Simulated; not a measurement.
Q: Predict a relaxed structure of NbSe(OEt)3 (C6H15NbO3Se), charge 0, singlet, at r2SCAN-D4/def2-SVP.

A: 
Cartesian coordinates in Å:
```
Nb -0.046 0.069 0.060
Se 0.781 -1.530 -1.389
O 0.624 1.751 -0.438
C 1.394 2.517 -1.342
C 0.786 2.511 -2.729
H 1.450 3.545 -0.940
H 2.423 2.113 -1.365
H 1.393 3.119 -3.418
H 0.740 1.483 -3.122
H -0.234 2.925 -2.709
O 0.506 -0.353 1.804
C 1.267 -1.200 2.643
C 2.751 -1.050 2.376
H 1.025 -0.936 3.688
H 0.946 -2.245 2.480
H 3.330 -1.708 3.044
H 2.982 -1.324 1.335
H 3.075 -0.011 2.547
O -1.921 0.069 -0.038
C -3.090 -0.518 -0.574
C -3.268 -1.940 -0.082
H -3.945 0.114 -0.274
H -3.027 -0.493 -1.678
H -4.188 -2.379 -0.501
H -2.414 -2.562 -0.393
H -3.341 -1.965 1.016
```
The metal has 4 neighbours: Se 2.31 Å, O 1.88 Å, O 1.88 Å, O 1.88 Å. This is one stationary point.

In the def2 sets Nb takes a core potential; there is no spin–orbit coupling. The relaxation made no stability test and no search for a lower SCF solution.

The r2SCAN-D4/def2-SVP relaxation behind this (26 atoms in its input) needed 3 min of wall time on 4 threads of Arm Neoverse V2. Launch command: `dft run in.yaml --threads 4 --pin off --events-out ev --progress --plain --max-ram 6963MiB`. The host was shared, so the time is rough. The program was a development build.
